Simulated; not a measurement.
All-electron atom: Se in [Ar] 3d10 4s2 4p3 4d1 (not the ground configuration). Calculated with a radial shooting solver on a logarithmic mesh with Libxc functionals: scalar-relativistic Kohn-Sham, BLYP, spin-polarised, spherical densities, point nucleus; open shells are filled with parallel spins first.

Radial electron density D(r) = 4 pi r^2 rho(r):

```
   r/bohr * D(r) (the largest magnitude, 49.7, reaches the edge; | marks zero)
  0.00826 |               *
  0.01128 |                       *
  0.01554 |                                 *
  0.02123 |                                         *
    0.029 |                                             *
  0.03962 |                                            *
  0.05413 |                                      *
  0.07395 |                                      *
    0.101 |                                               *
   0.1391 |                                                      *
   0.1901 |                                             *
   0.2597 |                              *
   0.3547 |                               *
   0.4846 |                                   *
   0.6621 |                         *
   0.9045 |           *
    1.246 |    *
    1.702 |   *
    2.325 | *
    3.176 |*
    4.339 *
    5.928 *
    8.098 *
    11.15 *
    15.24 *
    20.81 *
    28.43 *
```

D(r) has 3 maxima, at r = 0.0309, 0.138, 0.469 bohr, and minima at 0.0645, 0.297 bohr, inside which lie 2.08, 11.00 electrons.

Run time: the calculation behind this took 0.25 s (wall time) on one thread (processor not recorded).
